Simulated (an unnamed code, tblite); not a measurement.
Removing and adding an electron: [Cu(CO)2]+ (CuC₂O₂⁺). Total charge 1; singlet. Geometry: B3LYP-D4/def2-SVP. The unnamed code, gas phase; energy differences of separate SCF runs; the oxidised species was run as a doublet alone; the reduced species was run as a doublet alone.

Cartesian coordinates in Å:
```
Cu -0.001 -0.001 -0.001
C 1.337 0.281 -1.367
O 2.113 0.446 -2.158
C -1.337 -0.282 1.367
O -2.111 -0.444 2.160
```

The xTB rows come from tblite.

```csv
level,−HOMO (eV),vertical IE (eV),−LUMO (eV),vertical EA (eV),HOMO–LUMO gap (eV),IE − EA (eV)
GFN1-xTB,17.50,20.67,15.50,12.32,2.00,8.35
r2SCAN-D4/def2-TZVP,13.04,17.06,8.73,6.04,4.30,11.02
PBE0-D4/def2-TZVP,14.54,16.89,7.79,5.78,6.75,11.11
```

Problem. Estimate the rows for GFN2-xTB, PBE-D4/def2-TZVP.

Solution. 
```csv
level,−HOMO (eV),vertical IE (eV),−LUMO (eV),vertical EA (eV),HOMO–LUMO gap (eV),IE − EA (eV)
GFN2-xTB,16.50,21.00,14.39,11.10,2.11,9.90
PBE-D4/def2-TZVP,12.92,17.23,8.93,6.04,3.99,11.19
```

   Raw xTB energy differences between charge states are shifted by several eV; the methods need an empirical correction for them.

The unnamed code was a development build.
